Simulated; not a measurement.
Lr I, 103 electrons, occupied as [Rn] 5f14 7s2 7p1 (the NIST ground configuration).

All-electron calculation, Dirac Kohn-Sham, PBE, spin-unpolarised, spherical densities, finite nucleus; open shells fill j = l - 1/2 first; Fermi nuclear charge, rms radius 5.95 fm (estimated from 0.836 A^(1/3) + 0.57 fm). Program: a radial shooting solver on a logarithmic mesh with Libxc functionals.

Energy parts (eV):
total: -1026590.14
kinetic: 1351061.54
electron-nucleus: -2737656.98
Hartree: 376178.11
exchange-correlation: -16172.81

Orbitals (lengths in bohr, moments of r in powers of bohr; r(max) is where P^2 peaks):
| orbital | occ. | eigenvalue (eV) | <1/r> | r(max) | small-component weight |
|---|---|---|---|---|---|
| 1s1/2 | 2 | -153252.9 | 152.6 | 0.006496 | 1.67e-01 |
| 2s1/2 | 2 | -29939.91 | 39.72 | 0.04045 | 4.03e-02 |
| 2p1/2 | 2 | -29042.39 | 39.87 | 0.02771 | 4.06e-02 |
| 2p3/2 | 4 | -22212.33 | 26.01 | 0.03820 | 3.25e-02 |
| 3s1/2 | 2 | -7819.433 | 14.21 | 0.1151 | 1.40e-02 |
| 3p1/2 | 2 | -7394.984 | 14.16 | 0.1056 | 1.41e-02 |
| 3p3/2 | 4 | -5775.588 | 10.47 | 0.1261 | 1.16e-02 |
| 3d3/2 | 4 | -5109.109 | 10.38 | 0.09607 | 1.15e-02 |
| 3d5/2 | 6 | -4805.587 | 9.735 | 0.1013 | 1.10e-02 |
| 4s1/2 | 2 | -2117.946 | 6.091 | 0.2550 | 5.32e-03 |
| 4p1/2 | 2 | -1917.266 | 5.992 | 0.2498 | 5.23e-03 |
| 4p3/2 | 4 | -1471.877 | 4.732 | 0.2882 | 4.30e-03 |
| 4d3/2 | 4 | -1156.332 | 4.562 | 0.2746 | 4.08e-03 |
| 4d5/2 | 6 | -1078.724 | 4.334 | 0.2850 | 3.87e-03 |
| 4f5/2 | 6 | -662.9650 | 4.103 | 0.2364 | 3.53e-03 |
| 4f7/2 | 8 | -641.0303 | 4.018 | 0.2409 | 3.44e-03 |
| 5s1/2 | 2 | -496.2365 | 2.780 | 0.5157 | 1.89e-03 |
| 5p1/2 | 2 | -411.4786 | 2.670 | 0.5244 | 1.78e-03 |
| 5p3/2 | 4 | -293.2254 | 2.182 | 0.5998 | 1.42e-03 |
| 5d3/2 | 4 | -169.4141 | 1.964 | 0.6308 | 1.19e-03 |
| 5d5/2 | 6 | -152.1085 | 1.870 | 0.6540 | 1.11e-03 |
| 5f5/2 | 6 | -14.8384 | 1.367 | 0.7559 | 6.38e-04 |
| 5f7/2 | 8 | -12.1854 | 1.322 | 0.7724 | 6.03e-04 |
| 6s1/2 | 2 | -71.9954 | 1.155 | 1.074 | 4.62e-04 |
| 6p1/2 | 2 | -46.1171 | 1.030 | 1.157 | 3.74e-04 |
| 6p3/2 | 4 | -27.6664 | 0.8149 | 1.379 | 2.48e-04 |
| 7s1/2 | 2 | -6.0752 | 0.3727 | 2.862 | 5.03e-05 |
| 7p1/2 | 1 | -2.3905 | 0.2784 | 3.656 | 2.64e-05 |
| 7p3/2 | 0 | -1.3728 | 0.2198 | 4.544 | 1.67e-05 |

The highest occupied level is 7p1/2 at -2.391 eV. The electron density at the nucleus is 1.574e+07 e/bohr^3.

The calculation behind this took 0.24 s on one thread (processor not recorded).
